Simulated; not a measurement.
Basis sets compared for fac-ScBr3(THF)3 (C12H24Br3O3Sc). Total charge 0; singlet. Geometry r2SCAN-D4/def2-SVP. The program on 4 threads of AMD EPYC 7R13 on a shared host and a share (37 GiB) of an NVIDIA H100 80GB HBM3; times are rough, and most runs start from earlier orbitals.

```xyz
43

Br    2.9783   -0.4374    2.1049
Br    1.2348    3.0815    1.5739
Br   -0.6232    0.2427    3.6150
C    -1.0080    1.7253   -1.0398
C    -2.2997    2.4886   -1.2743
C    -2.5033    3.1529    0.0865
C    -2.1106    2.0438    1.0460
C    -1.5075   -1.5888    0.5119
C    -1.7898   -3.0725    0.6707
C    -0.9795   -3.3963    1.9250
C     0.2922   -2.5987    1.6985
C     1.6134   -0.8622   -1.3098
C     2.5857   -0.6245   -2.4520
C     3.5858    0.3276   -1.7976
C     2.6779    1.2443   -0.9975
O    -1.0880    1.2739    0.3352
O    -0.1292   -1.4264    0.9294
O     1.5381    0.4082   -0.6161
Sc    0.7408    0.5949    1.5060
H    -0.8742    0.8422   -1.6831
H    -0.1260    2.3818   -1.1361
H    -2.2140    3.2027   -2.1074
H    -3.1285    1.7945   -1.4990
H    -1.8115    4.0041    0.2021
H    -3.5298    3.5098    0.2592
H    -1.6749    2.4001    1.9893
H    -2.9446    1.3559    1.2710
H    -1.6001   -1.2122   -0.5184
H    -2.1433   -0.9812    1.1790
H    -2.8655   -3.2814    0.7721
H    -1.4090   -3.6381   -0.1978
H    -1.4983   -3.0180    2.8218
H    -0.7800   -4.4698    2.0624
H     0.7711   -2.2461    2.6218
H     1.0367   -3.1423    1.0906
H     0.5961   -1.1415   -1.6243
H     1.9954   -1.6187   -0.6027
H     3.0371   -1.5607   -2.8139
H     2.0783   -0.1352   -3.3019
H     4.2477   -0.2277   -1.1120
H     4.2099    0.8811   -2.5153
H     3.1342    1.6378   -0.0791
H     2.2848    2.0862   -1.5944
```

Single mean-field runs in def2-SVP, def2-TZVP are fitted with def2-universal-jkfit. Another isomer (singlet) lies 0.15 eV lower at PBE0-D4/def2-TZVP; other spin states weren't run for this one.

Binding counts from free atoms (Br doublet, C triplet, O triplet, Sc doublet, H doublet) in the same basis, without a counterpoise term.

| level | functions | energy (Eh) | HOMO (eV) | LUMO (eV) | binding per atom (eV) | wall time |
| --- | --- | --- | --- | --- | --- | --- |
| PBE-D4/def2-SVP | 457 | -9177.1160 | -5.46 | -1.68 | 4.36 | 2.9 s |
| PBE0-D4/def2-SVP | 457 | -9177.5091 | -6.69 | -0.72 | 4.29 | 3.1 s |

Question: Estimate the rows for PBE-D4/def2-TZVP (with forces), PBE0-D4/def2-TZVP.

Answer: 
```
                         level  functions  energy (Eh)  HOMO (eV)  LUMO (eV)  binding per atom (eV)  wall time
PBE-D4/def2-TZVP (with forces)        798   -9178.9040      -5.68      -1.84                      –      4.8 s
             PBE0-D4/def2-TZVP        798   -9179.2839      -6.87      -0.79                   4.23      4.6 s
```
